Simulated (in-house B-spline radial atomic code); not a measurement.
Radial electron density of Rn, [Xe] 4f14 5d9 6s2 6p6 7p1. Computed with a radial B-spline atomic code at the basis-set limit: Dirac-Hartree-Fock, average of configuration, Fermi nucleus of rms radius 5.6915 fm.

Columns: r (bohr), 4πr²n(r) (electrons per bohr), bar.

```
0.000384    3.939 #
0.000494    5.775 ##
0.000635    8.387 ##
0.000816    12.07 ###
 0.00105    17.22 #####
 0.00135    24.23 #######
 0.00173    33.44 #########
 0.00223     45.6 ############
 0.00286    60.31 ################
 0.00368     77.6 #####################
 0.00473    95.86 ##########################
 0.00607    112.6 ##############################
 0.00781    124.8 ##################################
    0.01      129 ###################################
  0.0129    124.7 ##################################
  0.0166    116.5 ###############################
  0.0213      114 ###############################
  0.0274    126.1 ##################################
  0.0352    149.1 ########################################
  0.0452    163.5 ############################################
  0.0582    152.9 #########################################
  0.0747    132.7 ####################################
  0.0961    136.7 #####################################
   0.123    155.5 ##########################################
   0.159    138.6 #####################################
   0.204    98.32 ##########################
   0.262    96.23 ##########################
   0.337    108.1 #############################
   0.433    79.55 #####################
   0.557    43.32 ############
   0.715    31.53 ########
    0.92    24.39 #######
    1.18    14.16 ####
    1.52    8.215 ##
    1.95    5.766 ##
    2.51     3.31 #
    3.23    1.241 
    4.15   0.3137 
    5.33   0.1308 
    6.85   0.1451 
     8.8   0.1294 
    11.3  0.06936 
    14.5  0.02016 
    18.7 0.002615 
      24 0.0001341 
    30.9 1.91e-06
```

On this grid the curve has 5 maxima, near 0.01, 0.0452, 0.123, 0.337, 6.85 bohr.

The 7p3/2 radial function P(r) = rR(r), positive near the nucleus, with its small component Q(r) (sign convention: Q ≈ (P' + κP/r)/2c):

```csv
r (bohr),P,Q
0.00223,0.0005634,-9.136e-05
0.00368,0.001368,-0.000223
0.00607,0.003181,-0.0005234
0.01,0.006872,-0.001152
0.0166,0.01323,-0.002308
0.0274,0.01997,-0.003837
0.0452,0.0176,-0.004601
0.0747,-0.006206,-0.00251
0.123,-0.02914,0.001704
0.204,0.008074,0.001953
0.337,0.03865,-0.001515
0.557,-0.0429,-0.0005389
0.92,-0.03372,0.001162
1.52,0.1005,-5.459e-05
2.51,0.06588,-0.0006536
4.15,-0.1703,-0.0001778
6.85,-0.3729,0.000318
11.3,-0.2723,0.0003287
18.7,-0.05506,7.344e-05
30.9,-0.00155,2.155e-06
```

Run time: the calculation behind this took 1.7 s of wall time on one thread (processor not recorded).
